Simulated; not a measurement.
All-electron atom: the rutherfordium ion Rf+ in [Rn] 5f14 6d1 7s2 (the NIST ground configuration).

Method: scalar-relativistic Kohn-Sham, r2SCAN, spin-polarised, spherical densities, finite nucleus; open shells are filled with parallel spins first (spin-orbit coupling, left out, can overturn this in heavy ions); meta-GGA in the generalised Kohn-Sham scheme; Fermi nuclear charge, rms radius 5.95 fm (estimated from 0.836 A^(1/3) + 0.57 fm); computed with a radial shooting solver on a logarithmic mesh with Libxc functionals.

Energy parts (eV):
total: -1046697.51
kinetic: 1309241.02
electron-nucleus: -2720832.88
Hartree: 381012.14
exchange-correlation: -16117.78

Orbitals (lengths in bohr, moments of r in powers of bohr; r(max) is where P^2 peaks):
[
 {"orbital": "1s up", "occ.": "1", "eigenvalue (eV)": "-157817.2", "<r^2>": "0.0001811", "r(max)": "0.006350", "<r^4>": "9.869e-08"},
 {"orbital": "1s down", "occ.": "1", "eigenvalue (eV)": "-157817.2", "<r^2>": "0.0001811", "r(max)": "0.006350", "<r^4>": "9.869e-08"},
 {"orbital": "2s up", "occ.": "1", "eigenvalue (eV)": "-31060.72", "<r^2>": "0.002659", "r(max)": "0.03946", "<r^4>": "0.00001262"},
 {"orbital": "2s down", "occ.": "1", "eigenvalue (eV)": "-31060.69", "<r^2>": "0.002659", "r(max)": "0.03946", "<r^4>": "0.00001262"},
 {"orbital": "2p up", "occ.": "3", "eigenvalue (eV)": "-24472.73", "<r^2>": "0.002577", "r(max)": "0.03520", "<r^4>": "0.00001339"},
 {"orbital": "2p down", "occ.": "3", "eigenvalue (eV)": "-24472.71", "<r^2>": "0.002577", "r(max)": "0.03520", "<r^4>": "0.00001339"},
 {"orbital": "3s up", "occ.": "1", "eigenvalue (eV)": "-8163.567", "<r^2>": "0.01712", "r(max)": "0.1129", "<r^4>": "0.0004442"},
 {"orbital": "3s down", "occ.": "1", "eigenvalue (eV)": "-8163.571", "<r^2>": "0.01712", "r(max)": "0.1129", "<r^4>": "0.0004442"},
 {"orbital": "3p up", "occ.": "3", "eigenvalue (eV)": "-6378.789", "<r^2>": "0.01948", "r(max)": "0.1190", "<r^4>": "0.0005949"},
 {"orbital": "3p down", "occ.": "3", "eigenvalue (eV)": "-6378.792", "<r^2>": "0.01948", "r(max)": "0.1190", "<r^4>": "0.0005949"},
 {"orbital": "3d up", "occ.": "5", "eigenvalue (eV)": "-5115.388", "<r^2>": "0.01647", "r(max)": "0.09809", "<r^4>": "0.0004709"},
 {"orbital": "3d down", "occ.": "5", "eigenvalue (eV)": "-5115.380", "<r^2>": "0.01647", "r(max)": "0.09809", "<r^4>": "0.0004709"},
 {"orbital": "4s up", "occ.": "1", "eigenvalue (eV)": "-2240.223", "<r^2>": "0.07708", "r(max)": "0.2502", "<r^4>": "0.008461"},
 {"orbital": "4s down", "occ.": "1", "eigenvalue (eV)": "-2240.212", "<r^2>": "0.07708", "r(max)": "0.2502", "<r^4>": "0.008461"},
 {"orbital": "4p up", "occ.": "3", "eigenvalue (eV)": "-1659.200", "<r^2>": "0.09362", "r(max)": "0.2737", "<r^4>": "0.01269"},
 {"orbital": "4p down", "occ.": "3", "eigenvalue (eV)": "-1659.192", "<r^2>": "0.09362", "r(max)": "0.2737", "<r^4>": "0.01269"},
 {"orbital": "4d up", "occ.": "5", "eigenvalue (eV)": "-1175.284", "<r^2>": "0.1011", "r(max)": "0.2762", "<r^4>": "0.01554"},
 {"orbital": "4d down", "occ.": "5", "eigenvalue (eV)": "-1175.272", "<r^2>": "0.1011", "r(max)": "0.2762", "<r^4>": "0.01554"},
 {"orbital": "4f up", "occ.": "7", "eigenvalue (eV)": "-699.5130", "<r^2>": "0.09411", "r(max)": "0.2353", "<r^4>": "0.01516"},
 {"orbital": "4f down", "occ.": "7", "eigenvalue (eV)": "-699.5024", "<r^2>": "0.09410", "r(max)": "0.2353", "<r^4>": "0.01516"},
 {"orbital": "5s up", "occ.": "1", "eigenvalue (eV)": "-537.9914", "<r^2>": "0.3105", "r(max)": "0.5064", "<r^4>": "0.1342"},
 {"orbital": "5s down", "occ.": "1", "eigenvalue (eV)": "-537.9544", "<r^2>": "0.3106", "r(max)": "0.5064", "<r^4>": "0.1342"},
 {"orbital": "5p up", "occ.": "3", "eigenvalue (eV)": "-350.7243", "<r^2>": "0.4050", "r(max)": "0.5701", "<r^4>": "0.2324"},
 {"orbital": "5p down", "occ.": "3", "eigenvalue (eV)": "-350.7010", "<r^2>": "0.4050", "r(max)": "0.5701", "<r^4>": "0.2324"},
 {"orbital": "5d up", "occ.": "5", "eigenvalue (eV)": "-181.3596", "<r^2>": "0.5383", "r(max)": "0.6317", "<r^4>": "0.4333"},
 {"orbital": "5d down", "occ.": "5", "eigenvalue (eV)": "-181.3473", "<r^2>": "0.5382", "r(max)": "0.6318", "<r^4>": "0.4330"},
 {"orbital": "5f up", "occ.": "7", "eigenvalue (eV)": "-26.4619", "<r^2>": "1.063", "r(max)": "0.7401", "<r^4>": "2.280"},
 {"orbital": "5f down", "occ.": "7", "eigenvalue (eV)": "-26.3486", "<r^2>": "1.052", "r(max)": "0.7399", "<r^4>": "2.212"},
 {"orbital": "6s up", "occ.": "1", "eigenvalue (eV)": "-87.3368", "<r^2>": "1.467", "r(max)": "1.050", "<r^4>": "3.096"},
 {"orbital": "6s down", "occ.": "1", "eigenvalue (eV)": "-87.1481", "<r^2>": "1.459", "r(max)": "1.049", "<r^4>": "3.056"},
 {"orbital": "6p up", "occ.": "3", "eigenvalue (eV)": "-43.0232", "<r^2>": "2.387", "r(max)": "1.282", "<r^4>": "8.638"},
 {"orbital": "6p down", "occ.": "3", "eigenvalue (eV)": "-42.5026", "<r^2>": "2.363", "r(max)": "1.278", "<r^4>": "8.468"},
 {"orbital": "6d up", "occ.": "1", "eigenvalue (eV)": "-9.6704", "<r^2>": "6.892", "r(max)": "1.866", "<r^4>": "85.52"},
 {"orbital": "6d down", "occ.": "0", "eigenvalue (eV)": "-8.8333", "<r^2>": "7.003", "r(max)": "1.858", "<r^4>": "89.04"},
 {"orbital": "7s up", "occ.": "1", "eigenvalue (eV)": "-12.8649", "<r^2>": "10.20", "r(max)": "2.659", "<r^4>": "154.0"},
 {"orbital": "7s down", "occ.": "1", "eigenvalue (eV)": "-12.2590", "<r^2>": "10.63", "r(max)": "2.694", "<r^4>": "168.6"},
 {"orbital": "7p up", "occ.": "0", "eigenvalue (eV)": "-6.2421", "<r^2>": "19.38", "r(max)": "3.610", "<r^4>": "573.5"},
 {"orbital": "7p down", "occ.": "0", "eigenvalue (eV)": "-5.7534", "<r^2>": "18.02", "r(max)": "3.575", "<r^4>": "473.2"}
]

The highest occupied level is 6d up at -9.670 eV. For comparison, the ionisation energy in NIST's Atomic Spectra Database is 14.35 eV (theoretical). In exact Kohn-Sham theory the highest level is minus the ionisation energy, but local and semilocal functionals leave it too shallow, through self-interaction and a potential that decays too fast; potentials with the right tail come closer.

Cost: the calculation behind this took 0.37 s of wall time on one thread (processor not recorded).
